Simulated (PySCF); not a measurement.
# How exact exchange moves a shielding

Molecule: `InChI=1S/C2H3.BrH.Ga.H3N.H/c1-2;;;;/h1H,2H2;1H;;1H3;/q;;+1;;/p-1`.

Structure with atom numbers: `[CH2:1]=[CH:2][Ga@@H-:3]([NH3+:4])[Br:5]`. Each H is labelled by its parent atom. Ha(C1) is cis to Ga3; Hb(C1) is trans to Ga3.

GIAO shieldings (ppm, equivalent atoms averaged) in PySCF 2.14 on the PBE0-D3(BJ)/def2-SVP geometry, basis pcSseg-1, gas phase, non-relativistic:

```tsv
functional	exact exchange (%)	σ(Ga3)	σ(Br5)
BLYP	0	1381.9	2757.2
BP86	0	1384.6	2777.2
PBE	0	1391.5	2780.4
B3LYP	20	1438.5	2819.7
mPW1PW91	25	1458.7	2848.6
BHandHLYP	50	1520.1	2891.6
HF	100	1646.0	2982.4
```

**Question.** Fit each shielding as a line in the percentage of exact exchange.

**Answer.** σ(Ga3) = 1387.5 + 2.61 x (rms 3.8 ppm); σ(Br5) = 2777.3 + 2.13 x (rms 11.1 ppm). The functionals also differ in their semilocal parts, which the line can't hold; Hartree–Fock has no correlation at all.

**Question.** What does the line predict for PBE0 (25 %), and what does the run give?

**Answer.** σ(Ga3): 1452.8 predicted, 1462.4 computed; σ(Br5): 2830.6 predicted, 2851.4 computed ppm.

Timing: 8 timed runs behind this (inputs of 12 atoms) took 19 to 35 s of wall time each (median 24 s), on one thread of Arm Neoverse V1 or Arm Neoverse V2. For example: PBE0/pcSseg-1 NMR shielding, 19 s; BP86/pcSseg-1 NMR shielding, 35 s. Each time covers all that its run computed. The hosts were shared with other jobs, which can slow a run.
